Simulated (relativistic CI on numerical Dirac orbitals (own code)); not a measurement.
# Po LXXX: sensitivity of the levels to the model

Base calculation: Dirac-Coulomb-Breit CI, orbitals from a KLI potential per configuration, a model potential for QED, unscaled Slater integrals.

Configurations in the expansion (outside the closed core 1s2): 2s²2p, 2s2p², 2p³, 2s²3s, 2p²3s, 2p²3p, 2s²3p, 2p²3d, 2s²3d, 2s2p3s, 2s2p3p, 2s2p3d, 2s²4s, 2s²4p, 2s²4d, 2s²4f. Levels of other configurations are missing.

The lowest level and the first level of each name with at least 55 % of one term (blank where a level has no safe partner in the second run):

| Level | Base (eV) | Shift (eV) |
| --- | --- | --- |
| 2s²2p ²P°1/2 | 0.0 | 0.0 |
| 2s²2p ²P°3/2 | 2638.5 | -0.2 |
| 2s2p² ⁴P3/2 | 2881.8 | -0.5 |
| 2s2p² ²D5/2 | 2924.9 | -0.2 |
| 2s2p² ²P1/2 | 3014.9 | +0.1 |
| 2s2p² ²D3/2 | 3016.2 | +0.2 |
| 2s2p² ⁴P5/2 | 5538.4 | -0.5 |
| 2s2p² ²S1/2 | 5670.0 | -0.4 |
| 2s2p² ²P3/2 | 5670.7 | +0.1 |
| 2p³ ⁴S°3/2 | 5946.2 | -0.4 |
| 2p³ ²D°5/2 | 5968.8 | -0.1 |
| 2p³ ²P°1/2 | 6039.9 | -0.1 |
| 2s²3s ²S1/2 | 14383.3 |  |
| 2s²3p ²P°1/2 | 14494.2 |  |

At this charge energies of transitions that change n are usually good to better than 1 %, and those within a shell (Δn = 0) to a few per cent.

Q: One thing was changed in a second run, which moved the levels as shown. Which?
A. only the first 3 configurations
B. Breit term removed
C. configuration mixing switched off
D. QED terms removed

A: A. Only the first 3 configurations. With fewer configurations the levels that remain lose their mixing partners.

LS names give the leading component of a level, which can be under half, so a name can repeat, a term be missing and a line seem to break the LS rules.

Of two timed runs behind this, the shorter took 0.05 s of wall time and the longer 0.48 s, on one thread (processor not recorded).
